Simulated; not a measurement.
The berkelium ion Bk2+, 95 electrons, occupied as [Rn] 5f8 6d0.5 7s0.5 (fractional occupations, a model configuration).

Calculated with a radial shooting solver on a logarithmic mesh with Libxc functionals: scalar-relativistic Kohn-Sham, BLYP, spin-polarised, spherical densities, finite nucleus; open shells are filled with parallel spins first (spin-orbit coupling, left out, can overturn this in heavy ions); Fermi nuclear charge, rms radius 5.82 fm (estimated from 0.836 A^(1/3) + 0.57 fm).

Energy parts (eV):
total: -872091.98
kinetic: 1048813.32
electron-nucleus: -2227115.38
Hartree: 320378.36
exchange-correlation: -14168.29

Orbitals (lengths in bohr, moments of r in powers of bohr; r(max) is where P^2 peaks):
| orbital | occ. | eigenvalue (eV) | r(max) |
|---|---|---|---|
| 1s up | 1 | -132087.9 | 0.007360 |
| 1s down | 1 | -132087.9 | 0.007360 |
| 2s up | 1 | -25228.67 | 0.04444 |
| 2s down | 1 | -25228.63 | 0.04444 |
| 2p up | 3 | -20562.44 | 0.03857 |
| 2p down | 3 | -20562.41 | 0.03857 |
| 3s up | 1 | -6491.744 | 0.1262 |
| 3s down | 1 | -6490.980 | 0.1262 |
| 3p up | 3 | -5212.133 | 0.1303 |
| 3p down | 3 | -5211.327 | 0.1303 |
| 3d up | 5 | -4188.308 | 0.1068 |
| 3d down | 5 | -4187.670 | 0.1068 |
| 4s up | 1 | -1717.993 | 0.2802 |
| 4s down | 1 | -1717.492 | 0.2803 |
| 4p up | 3 | -1300.722 | 0.3021 |
| 4p down | 3 | -1300.303 | 0.3021 |
| 4d up | 5 | -911.2405 | 0.3047 |
| 4d down | 5 | -910.7737 | 0.3047 |
| 4f up | 7 | -509.9947 | 0.2618 |
| 4f down | 7 | -509.2563 | 0.2619 |
| 5s up | 1 | -405.4492 | 0.5745 |
| 5s down | 1 | -403.0579 | 0.5737 |
| 5p up | 3 | -273.2515 | 0.6411 |
| 5p down | 3 | -270.1896 | 0.6399 |
| 5d up | 5 | -142.3213 | 0.7178 |
| 5d down | 5 | -138.7284 | 0.7157 |
| 5f up | 7 | -23.5391 | 0.8907 |
| 5f down | 1 | -20.0291 | 0.8900 |
| 6s up | 1 | -73.8611 | 1.204 |
| 6s down | 1 | -70.6091 | 1.208 |
| 6p up | 3 | -42.0751 | 1.449 |
| 6p down | 3 | -39.6147 | 1.461 |
| 6d up | 0.5 | -15.5752 | 2.075 |
| 6d down | 0 | -14.2920 | 2.136 |
| 7s up | 0.5 | -16.9532 | 2.908 |
| 7s down | 0 | -16.0850 | 2.973 |

The highest occupied level is 6d up at -15.575 eV. The configuration is held as typed, so some empty levels lie below it. The spin density at the nucleus is 152.5 e/bohr^3 (1s 0.5, 2s -3.3, 3s -22.7, 4s 21.9, 5s -83.2, 6s 61.6, 7s 177.6). The density falls to 0.001 e/bohr^3 at r = 4.04 bohr. Summed over all electrons, <r^2> = 59.99 bohr^2, which gives a Langevin (diamagnetic) susceptibility term of -47.5 x 10^-6 cm^3/mol. Spin moment in Bohr magnetons: 7.

Time and hardware: the run behind this took 0.4 s of wall time on one thread (processor not recorded).
